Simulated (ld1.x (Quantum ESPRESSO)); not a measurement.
**Building the ultrasoft potential for Md (Wu–Cohen, scalar-relativistic).**

- Element: mendelevium
- Generator: ld1.x (Quantum ESPRESSO) 7.5
- Type: ultrasoft
- Functional: Wu–Cohen
- Relativity: scalar-relativistic
- Frozen core: [Xe] 4f14 5d10
- Valence charge: 23
- Reference configuration: 5f13 6s2 6p6 6d0 7s2 7p0
- Partial waves: 6s (bound): rcut 1.55, rcutus 1.70 bohr; 7s (bound): rcut 1.55, rcutus 1.70 bohr; 6p (bound): rcut 2.15, rcutus 2.30 bohr; 7p (bound, empty): rcut 2.15, rcutus 2.30 bohr; 6d (bound, empty): rcut 2.75, rcutus 3.55 bohr; 6d channel at 2.7 Ry: rcut 2.75, rcutus 3.55 bohr; 5f (bound): rcut 0.85, rcutus 1.10 bohr; 5f channel at 0.1 Ry: rcut 0.85, rcutus 1.10 bohr
- Local potential: all-electron potential smoothed inside 3.05 bohr (lloc = -1)
- Core correction: Bessel-smoothed model core, default radius (core density twice the valence density)
- Augmentation charge: built from norm-conserving waves at rcut, not smoothed further

All-electron outer shells of the reference configuration (Wu–Cohen, scalar-relativistic, ld1.x):

```tsv
shell	level (eV)	outermost node (bohr)	outermost maximum (bohr)
5p	-292.18	0.35	0.60
5d	-141.48	0.37	0.67
6s	-62.06	0.65	1.12
6p	-25.30	0.75	1.38
5f	-5.39	0.36	0.81
7s	-4.11	1.47	3.15
7p	-0.75	1.97	4.88
6d	-0.37	0.89	2.45
```

(1) Does this generation succeed?

Answers

(1) No. ld1.x (Quantum ESPRESSO) 7.5 stopped with "compute_chi: n is too large": near the origin the numerical χ = (ε − T − V_loc)φ did not join its small-r series within 0.05 bohr.

Time and hardware: the calculation behind this lasted 0.33 s of wall time on one thread (processor not recorded).
